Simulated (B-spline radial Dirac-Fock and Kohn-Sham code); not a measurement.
X-ray scattering factor of U³⁹⁺

System: the U³⁹⁺ ion, [Kr] 4d10 4f7.

Level of theory: relativistic Hartree-Fock (Dirac-Fock) wave functions, averaged over the configuration; a radial finite-basis atomic code. f₀ is the Fourier transform of the spherical electron density, S the Waller-Hartree incoherent function, and s = sin θ/λ.

```tsv
s (Å⁻¹)	f₀	S
0	53.000	0.000
0.05	52.936	0.047
0.06	52.908	0.068
0.08	52.837	0.120
0.09	52.794	0.152
0.12	52.634	0.269
0.15	52.430	0.418
0.19	52.090	0.667
0.23	51.674	0.969
0.29	50.915	1.516
0.36	49.838	2.285
0.45	48.184	3.449
0.57	45.591	5.231
0.71	42.177	7.511
0.89	37.510	10.534
1.11	31.945	14.088
1.39	25.860	18.161
1.74	20.399	22.570
2.18	16.373	27.284
2.72	13.591	31.943
3.41	10.865	36.277
4.26	8.023	39.940
5.33	5.849	43.133
```

f₀ starts at the number of electrons, 53, and has fallen to half at s ≈ 1.36 Å⁻¹. The sum of ⟨r²⟩ over the electrons is 3.466 bohr².

Values without a named source are computed, but for edge energies of neutral atoms, which are taken from tables.
